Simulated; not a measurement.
Results of a calculation; reference values are marked as such.
Species: Np LXXXVI. Configuration: 1s1 2s2 2p4 3d1 (not the ground configuration).

Code: a radial shooting solver on a logarithmic mesh with Libxc functionals. Model: scalar-relativistic Kohn-Sham, OLYP, spin-unpolarised, spherical densities, finite nucleus; Fermi nuclear charge, rms radius 5.7436 fm.

Energy parts (eV):
| part | energy |
|---|---|
| total | -332269.70 |
| kinetic | 409303.37 |
| electron-nucleus | -753896.04 |
| Hartree | 15439.46 |
| exchange-correlation | -3116.50 |

Orbitals (lengths in bohr, moments of r in powers of bohr):
orbital	occ.	eigenvalue (eV)	<1/r>
1s	1	-130405.7	125.7
2s	2	-31824.54	30.45
2p	4	-28061.91	25.33
3s	0	-13197.02	12.29
3p	0	-12098.71	10.82
3d	1	-11418.65	10.09
4d	0	-6427.503	5.564
4f	0	-6281.253	5.431

The highest occupied level is 3d at -11418.6 eV. The configuration is held as typed, so some empty levels lie below it. Summed over all electrons, <r^2> = 0.03558 bohr^2, which gives a Langevin (diamagnetic) susceptibility term of -0.0282 x 10^-6 cm^3/mol.

The run behind this needed 0.08 s on one thread (processor not recorded).
